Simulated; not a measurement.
The input (input.yaml):

```yaml
crystal:
  periodic: [false, false, false]
  atoms:
    - { symbol: Sn, position_ang: [-1.51517, -0.811523, -0.161838] }
    - { symbol: Cl, position_ang: [2.042281, -1.100138, 0.848664] }
    - { symbol: H, position_ang: [-0.802601, -2.146043, -0.981239] }
    - { symbol: H, position_ang: [-1.388776, -0.816252, 1.553859] }
    - { symbol: H, position_ang: [-3.112081, -0.447016, -0.716976] }
    - { symbol: H, position_ang: [1.17446, 2.073026, -0.378124] }
    - { symbol: F, position_ang: [-0.52777, 0.786923, -0.764498] }
    - { symbol: H, position_ang: [2.150099, 0.185834, 0.58514] }
    - { symbol: F, position_ang: [1.979457, 2.275289, 0.014811] }
basis:
  gaussian: { orbitals: def2-SVP }
hamiltonian:
  xc: revpbe
  dispersion: d4
relax:
  f_tol: 0.03
  max_steps: 50
```

Run as:

```bash
$ dft run input.yaml --threads 2 --pin off --max-ram 3072MiB --backend cpu --events-out ev --progress --plain --runs-dir out
```

Hardware: 2 threads of Arm Neoverse V1, with other jobs on the host.

Q: Roughly how long does this run take, and how much memory?

A: 27 s, with a peak of 0.14 GiB, for 15 ionic steps.
